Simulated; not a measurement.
Reactions of `[SiH3][GeH2][SiH3]`.

Isolated molecules relaxed with PBE0-D4/def2-TZVP; ΔE leaves out vibrations. CBS: MP2 limit from def2 TZ/QZ plus the TZ coupled-cluster correction, frozen cores. This one scheme is used for every species. Functionals use def2-TZVPP. B3LYP here is the variant with VWN-RPA as its local correlation; programs differ in this. Elements past krypton have def2 core potentials. For Br, Cd, Ge outer-core shells are correlated without core-valence functions, which leaves a few kJ/mol of doubt a bond. Scalar relativity is left out up to krypton. Each species was taken in one conformer, which may not be the lowest.

```json
{"reaction": "`[SiH3][GeH2][SiH3]` + `CC=N` → `C/C=N\\[SiH3]` + `[SiH3][GeH3]`", "ωB97X-V (eV)": "-0.09", "B3LYP-D4 (eV)": "-0.12", "CCSD/CBS(def2) (eV)": "-0.07"}
{"reaction": "`[SiH3][GeH2][SiH3]` + `BN[SiH2]Cl` → `BN([SiH3])[SiH2]Cl` + `[SiH3][GeH3]`", "ωB97X-V (eV)": "-0.18", "B3LYP-D4 (eV)": "-0.17", "CCSD/CBS(def2) (eV)": "-0.19"}
{"reaction": "`[SiH3][GeH2][SiH3]` + `C1CO1` → `[SiH3]C1CO1` + `[SiH3][GeH3]`", "ωB97X-V (eV)": "0.32", "B3LYP-D4 (eV)": "0.35", "CCSD/CBS(def2) (eV)": "0.35"}
{"reaction": "`[SiH3][GeH2][SiH3]` + `C=CCO` → `C=CC[SiH3]` + `[OH][GeH2][SiH3]`", "ωB97X-V (eV)": "-0.74", "B3LYP-D4 (eV)": "-0.73", "CCSD/CBS(def2) (eV)": "-0.75"}
{"reaction": "`[SiH3][GeH2][SiH3]` + `CC` → `C[CH2][GeH2][SiH3]` + SiH₄", "ωB97X-V (eV)": "0.43", "B3LYP-D4 (eV)": "0.46", "CCSD/CBS(def2) (eV)": "0.43"}
{"reaction": "`[SiH3][GeH2][SiH3]` + `[OH][Cd][O][SiH3]` → `[SiH3][O][Cd][O][SiH3]` + `[SiH3][GeH3]`", "ωB97X-V (eV)": "-0.88", "B3LYP-D4 (eV)": "-0.84", "CCSD/CBS(def2) (eV)": "-0.88"}
{"reaction": "`[SiH3][GeH2][SiH3]` + `O[SiH](Br)O[SiH3]` → `[SiH3]O[SiH](Br)O[SiH3]` + `[SiH3][GeH3]`", "ωB97X-V (eV)": "-0.86", "B3LYP-D4 (eV)": "-0.88", "CCSD/CBS(def2) (eV)": "-0.88"}
{"reaction": "`[SiH3][GeH2][SiH3]` + `F[SiH2]O[SiH2][SiH3]` → `F[SiH2][GeH2][SiH3]` + `[SiH3]O[SiH2][SiH3]`", "ωB97X-V (eV)": "0.36", "B3LYP-D4 (eV)": "0.35", "CCSD/CBS(def2) (eV)": "0.37"}
{"reaction": "`[SiH3][GeH2][SiH3]` + `CNCF` → `CN([SiH3])CF` + `[SiH3][GeH3]`", "ωB97X-V (eV)": "-0.19", "B3LYP-D4 (eV)": "-0.18", "CCSD/CBS(def2) (eV)": "-0.18"}
{"reaction": "`[SiH3][GeH2][SiH3]` + `[OH][Al]([Cl])[Cl]` → `[SiH3][O][Al]([Cl])[Cl]` + `[SiH3][GeH3]`", "ωB97X-V (eV)": "-0.89", "B3LYP-D4 (eV)": "-0.89", "CCSD/CBS(def2) (eV)": "-0.91"}
```

(1) Give the CCSD(T)/CBS values in the same order. (Best estimate.)

Largest T1 diagnostic: 0.016, for `[OH][Cd][O][SiH3]`.

Results:

(1) Computed: -0.06, -0.19, 0.35, -0.75, 0.42, -0.84, -0.85, 0.38, -0.18, -0.87 eV.

Wall-clock times of runs on species here (5 to 14 atoms): PBE0-D4/def2-TZVPP single point (25 runs), 0.45 to 5 s each on 2 to 4 threads, plus one NVIDIA H100 GPU for 3 of the runs; wB97X-V/def2-TZVPP single point (25 runs), 1.9 to 12 s each on 2 to 4 threads, plus one NVIDIA H100 GPU for 3 of the runs; PBE0-D4/def2-TZVP relaxation (25 runs), 2 s to 4.5 min each on 2 to 4 threads, plus one NVIDIA H100 GPU for 4 of the runs; PBE0-D4/def2-TZVP vibrational analysis (20 runs), 9 s to 3.1 min each on 2 to 4 threads, plus one NVIDIA H100 GPU for 2 of the runs. They ran on various AMD EPYC, Arm Neoverse and Intel Xeon processors (where recorded). Some hosts and some GPUs were shared, so the times are rough. The program was a development build.
